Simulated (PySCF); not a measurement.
HLi, charge -1, doublet, at a fixed, unrelaxed geometry whose bond is much shorter than the equilibrium bond of LiH (a state made from the parent by changing its charge; the spin is typed, not shown lowest).

Input for PySCF:
```python
from pyscf import gto, scf, solvent

mol = gto.Mole()
mol.atom = '''
    Li    0.409200    0.099800   -0.548300
    H    -0.409200   -0.099800    0.548300
'''
mol.basis = '6-31g*'
mol.charge = -1
mol.spin = 1
mol.verbose = 4
mol.build()

mf = scf.UHF(mol)
mf = mf.PCM()
mf.with_solvent.method = 'IEF-PCM'
mf.with_solvent.eps = 78.3553
mf.with_solvent.lebedev_order = 11
mf.kernel()
```

Q: Give the nuclear repulsion energy at the level HF/6-31G*, IEF-PCM(water) run with PySCF.

A: 1.1481 Eh

Q: What is the computed total energy (HF/6-31G*, IEF-PCM(water))?

A: -8.0483 Eh

Q: Predict the number of basis functions from HF/6-31G*, IEF-PCM(water).

A: 16

The total energy belongs to the state on which the SCF converged, which isn't shown to be the lowest. 6-31G* has no diffuse functions, so it describes the extra electron of this anion poorly.
